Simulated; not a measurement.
All-electron atom: Cf XXXVI in [Kr] 4d10 4f14 5s2 6s1 (not the ground configuration). Method: Dirac Kohn-Sham, BLYP, spin-unpolarised, spherical densities, point nucleus; computed with a radial shooting solver on a logarithmic mesh with Libxc functionals.

Spin-orbit splittings of the eigenvalues, e(l+1/2) - e(l-1/2), with zeta = 2 splitting/(2l+1) and mean radii in bohr:

| shell | occ. | splitting (eV) | zeta (eV) | <r> j=l-1/2 | <r> j=l+1/2 |
|---|---|---|---|---|---|
| 2p | 6 | 5279 | 3520 | 0.04097 | 0.05206 |
| 3p | 6 | 1242 | 827.7 | 0.1247 | 0.1444 |
| 3d | 10 | 242.5 | 97.00 | 0.1240 | 0.1297 |
| 4p | 6 | 342.4 | 228.3 | 0.2826 | 0.3189 |
| 4d | 10 | 62.54 | 25.02 | 0.3115 | 0.3216 |
| 4f | 14 | 17.72 | 5.064 | 0.3012 | 0.3059 |
| 5p | 0 | 113.9 | 75.93 | 0.5508 | 0.6031 |
| 5d | 0 | 21.08 | 8.433 | 0.6203 | 0.6338 |

Time and hardware: the run behind this took 0.12 s of wall time on one thread (processor not recorded).
